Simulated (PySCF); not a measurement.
## Bonding in `C=CC[P@H+](C)C(=C)C`

Compound: C₇H₁₄P (charge +1).
Numbering: `[CH2:1]=[CH:2][CH2:3][P@H+:4]([CH3:5])[C:6](=[CH2:7])[CH3:8]` (hydrogens: H9, H10 on C1; H11 on C2; H12, H13 on C3; H14 on P4; H15, H16, H17 on C5; H18, H19 on C7; H20, H21, H22 on C8)

Geometry (GFN2-xTB, Å), atoms numbered from 1 in this order:
```
atom  x, y, z in Å
C1     3.3761   -0.4586    0.3493
C2     2.3556   -0.8411   -0.3954
C3     0.9678   -1.0618    0.1417
P4    -0.1560    0.1713   -0.5888
C5     0.3816    1.8259   -0.1041
C6    -1.8979   -0.1179   -0.1953
C7    -2.7842   -0.1556   -1.1832
C8    -2.2008   -0.2935    1.2574
H9     3.2782   -0.2735    1.4066
H10    4.3614   -0.3392   -0.0652
H11    2.4825   -1.0404   -1.4513
H12    0.6025   -2.0605   -0.1203
H13    0.9444   -0.9480    1.2303
H14   -0.0288    0.0884   -1.9607
H15    0.2829    1.9447    0.9757
H16   -0.2307    2.5764   -0.6039
H17    1.4279    1.9596   -0.3815
H18   -2.5052   -0.0322   -2.2174
H19   -3.8322   -0.3126   -0.9881
H20   -3.2748   -0.3205    1.4193
H21   -1.7822    0.5213    1.8484
H22   -1.7786   -1.2291    1.6256
```

Bond orders from the PBE0/pcSseg-1 density (PySCF). One conformer (not necessarily the lowest) at the GFN2-xTB geometry, without solvent, vibrations or thermal averaging.

Question: Where do the orders between heavy atoms depart from those drawn in the SMILES?

Answer: The largest departure is 0.074, at C6–C7 (drawn double, 1.926).

Question: Give the Mayer order of every bond, beside its length.

Answer: 
| bond | drawn as | length (Å) | Mayer order |
| --- | --- | --- | --- |
| C1–C2 | double | 1.320 | 1.966 |
| C2–C3 | single | 1.504 | 1.005 |
| C3–P4 | single | 1.821 | 0.986 |
| P4–C5 | single | 1.806 | 1.058 |
| P4–C6 | single | 1.809 | 0.951 |
| C6–C7 | double | 1.328 | 1.926 |
| C6–C8 | single | 1.494 | 1.010 |
| C1–H9 | single | 1.078 | 0.955 |
| C1–H10 | single | 1.076 | 0.944 |
| C2–H11 | single | 1.082 | 0.945 |
| C3–H12 | single | 1.095 | 0.909 |
| C3–H13 | single | 1.095 | 0.910 |
| P4–H14 | single | 1.380 | 0.926 |
| C5–H15 | single | 1.091 | 0.921 |
| C5–H16 | single | 1.090 | 0.928 |
| C5–H17 | single | 1.091 | 0.918 |
| C7–H18 | single | 1.078 | 0.942 |
| C7–H19 | single | 1.078 | 0.936 |
| C8–H20 | single | 1.087 | 0.950 |
| C8–H21 | single | 1.090 | 0.939 |
| C8–H22 | single | 1.090 | 0.937 |

By pair of heavy elements: C–C: lowest C2–C3 (1.005, 1.504 Å), highest C1–C2 (1.966, 1.320 Å). C–P: lowest P4–C6 (0.951, 1.809 Å), highest P4–C5 (1.058, 1.806 Å); in 1 of the 3 pairs the longer bond (by over 0.003 Å) has the higher order (by 0.02 or more).

Question: Sum the orders of all bonds at each heavy atom with more than one neighbour and set the sums beside the valence in the SMILES.

Answer: C1 3.865 (drawn 4), C2 3.916 (drawn 4), C3 3.810 (drawn 4), P4 3.921 (drawn 4), C5 3.825 (drawn 4), C6 3.887 (drawn 4), C7 3.804 (drawn 4), C8 3.836 (drawn 4). Orders between atoms that aren't bonded are not in these sums.

Mayer orders depend on the basis set.

The run behind these numbers computed NMR shieldings as well. Hardware: an Intel Xeon Platinum 8488C with one thread, on a shared host. Cost: 39 s, 1.0 GiB resident at most.
